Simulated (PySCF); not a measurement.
This PySCF input asks for the NMR shieldings of `C[C@@H]([Si@@H](F)Br)C(F)(F)F`, C3H5BrF4Si; the geometry comes from GFN2-xTB.

```python
import basis_set_exchange as bse
import numpy as np
from pyscf import gto, dft
from pyscf.prop import nmr

atoms = """
C     0.215709   -1.203918   -0.621003
C     0.190544    0.209247   -0.037552
Si   -1.452242    0.681034    0.798917
F    -1.515829    2.276495    0.877696
Br   -3.079113    0.094790   -0.544009
C     1.278598    0.345499    0.995259
F     2.505557    0.116601    0.509864
F     1.309923    1.572827    1.542729
F     1.110813   -0.511029    2.021481
H     0.025639   -1.943784    0.154671
H    -0.541475   -1.310514   -1.394464
H     1.187567   -1.416164   -1.063359
H     0.428255    0.932669   -0.826617
H    -1.664624    0.155773    2.124269
"""
names = dict.fromkeys(["C", "Si", "F", "Br", "H"], "pcSseg-1")
basis = {el: gto.basis.parse(bse.get_basis(n, elements=[el], fmt="nwchem")) for el, n in names.items()}
mol = gto.M(atom=atoms, basis=basis, charge=0, verbose=0)
mf = dft.RKS(mol, xc="PBE0")
mf.grids.level = 2
mf.grids.alignment = dft.numint.BLKSIZE   # the property module wants whole blocks of grid points
mf.conv_tol = 1e-9
mf.kernel()

calc = nmr.RKS(mf)   # GIAO
C = mf.mo_coeff
Co = C[:, mf.mo_occ > 0]
resp = mf.gen_response(singlet=True, hermi=2)
def vind(x):   # induced exchange potential for any number of trial vectors
    d = np.einsum("pi,xij,qj->xpq", C, 2 * x.reshape(-1, C.shape[1], Co.shape[1]), Co, optimize=True)
    return np.einsum("xpq,pi,qj->xij", resp(d - d.transpose(0, 2, 1)), C, Co, optimize=True).ravel()
mo1, _ = nmr.rhf.solve_mo1(calc, with_cphf=vind)
sigma = calc.kernel(mo1)
for i, s in enumerate(sigma):   # ppm
    print("%2d %-2s %9.2f" % (i, mol.atom_pure_symbol(i), np.trace(s) / 3))
```

Task: What are the results?

Result: 
```
 0 C     176.38
 1 C     149.88
 2 Si    327.21
 3 F     326.83
 4 Br   2571.84
 5 C      50.00
 6 F     252.96
 7 F     242.04
 8 F     256.48
 9 H      30.59
10 H      30.21
11 H      30.10
12 H      29.54
13 H      25.93
```

These numbers come from an equivalent density-fitted implementation of the same equations, which agrees with the script to about 0.01 ppm for H and up to a few tenths of a ppm for heavy atoms, so last digits may differ.

Relativistic effects, spin–orbit coupling among them, are left out; they matter for Br and for the light atoms bonded to it.

Size and cost of the density-fitted run: 209 basis functions, 75 s wall time on 1 thread of an Arm Neoverse N1, shared host; peak memory 1 GiB.
